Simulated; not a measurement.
Program: an electronic-structure code. Geometries: PBE0-D4/def2-TZVP. ΔE: electronic, gas phase. CCSD(T)/CBS adds triple-zeta CCSD(T) − MP2 to the extrapolated MP2 energy (def2 sets, frozen cores). This one scheme is used for every species. One conformer a species, not always the lowest.

`C1[SiH2][SiH2]S1` + `O=CO` → `O[SiH]1CS[SiH2]1` + `C=O`  (formal exchange of groups at the Si–H bond)

```json
{"level": "HF/def2-TZVPP", "ΔE (kJ/mol)": "-50.2"}
{"level": "CCSD(T)/def2-TZVPP", "ΔE (kJ/mol)": "-49.5"}
```

Problem. What does CCSD(T)/CBS give? (An estimate is asked.)

Solution. The calculation gave: -54.4 kJ/mol. The listed levels differ from it by 4.2, 4.9 kJ/mol.

Largest T1 diagnostic among the species: 0.016.

The D4 term adds −3.5 kJ/mol with B3LYP and −2.1 kJ/mol with PBE0; it sums over pairs of atoms, weighted by their polarisabilities, and B3LYP, whose exchange is more repulsive, gets the larger term. From PBE to PBE0 (25 % exact exchange), in def2-TZVPP and without D4, ΔE moves by −5.1 kJ/mol.

B3LYP here is the variant with VWN-RPA as its local correlation; programs differ in this.

CCSD(T)/CBS has its own doubt, a few kJ/mol and more with outer-core shells, so smaller differences from it don't rank the levels.

Wall times of runs on species here (4 to 11 atoms): PBE0-D4/def2-TZVPP single point (4 runs), 0.35 to 3.1 s each; CCSD(T)/def2-TZVPP single point (4 runs), 1 s to 2.3 min each. They ran on 2 to 4 threads of various AMD EPYC and Arm Neoverse processors (where recorded). Some hosts were shared with other jobs. The program was a development build.
